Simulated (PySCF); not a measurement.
C2H5FO2Si, SMILES C1OC(F)([SiH3])O1.

Geometry: PBE0-D3(BJ)/def2-SVP. The structure was generated by enumeration, and PubChem lists no compound with its InChIKey, so it may never have been made.

Two levels are set side by side: TDDFT-PBE/def2-SVPD (PySCF) and TDDFT-LC-ωPBE/def2-SVPD (PySCF). Vertical, same geometry. The lowest singlet is HOMO→LUMO 99 % with PBE and HOMO→LUMO+2 83 % with the other functional; states are paired by order. Differences are taken from unrounded values.

```csv
quantity,TDDFT-LC-ωPBE,TDDFT-PBE,TDDFT-PBE minus TDDFT-LC-ωPBE
lowest singlet excitation (eV),7.55,6.21,-1.34
lowest triplet excitation (TDA) (eV),6.92,5.79,-1.13
first bright state (f over 0.05) (eV),9.25,6.83,-2.42
its oscillator strength,0.12,0.06,-0.06
```

Functionals without exact exchange tend to place singlet excitations lower, as here. Differences between two approximate levels are no errors against the true value.

Rough cost on one machine, each run with all the roots and properties that it gave: TDDFT-LC-ωPBE against TDDFT-PBE about 10 times.
